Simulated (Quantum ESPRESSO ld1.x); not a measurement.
Results of a calculation; reference values are marked as such.
Sm42+, 20 electrons, occupied as [Ar] 3d2 (the NIST ground configuration). Level of theory: Dirac Kohn-Sham, relativistic LDA (MacDonald-Vosko exchange, VWN5 correlation), spin-unpolarised, spherical densities, point nucleus; open shells fill j = l - 1/2 first (ld1.x of Quantum ESPRESSO 7.5).

Normalised radial functions P(r) = r R(r) (large component), r in bohr:

```
   r/bohr * 2s1/2, o 3p3/2 (the largest magnitude, 3.36, reaches the edge; | marks zero, & curves that meet)
 0.002403                             o      *
 0.002982                             o       *
 0.003731                             o        *
  0.00463                             o          *
 0.005747                             |o          *
 0.007132                             |o           *
 0.008923                             | o           *
  0.01107                             | o           *
  0.01374                             |  o         *
  0.01706                             |   o       *
  0.02134                             |     o *
  0.02649                             |  *   o
  0.03287                          *  |        o
   0.0408                  *          |         o
  0.05104           *                 |          o
  0.06335     *                       |         o
  0.07862  *                          |      o
  0.09757   *                         | o
   0.1211        *               o    |
   0.1515               * o           |
    0.188            o        *       |
   0.2334           o              *  |
   0.2896              o             *|
   0.3624                   o         *
   0.4497                        o    *
   0.5581                           o *
   0.6927                             &
```

2s1/2: eigenvalue -9945.8 eV, 1 radial node at r = 0.0296 bohr, <r> = 0.0961 bohr, 90 % of the charge inside 0.149 bohr. 3p3/2: eigenvalue -3411.8 eV, 1 radial node at r = 0.105 bohr, <r> = 0.236 bohr, 90 % of the charge inside 0.351 bohr.

The calculation behind this took 1.3 s of wall time on one thread (processor not recorded).
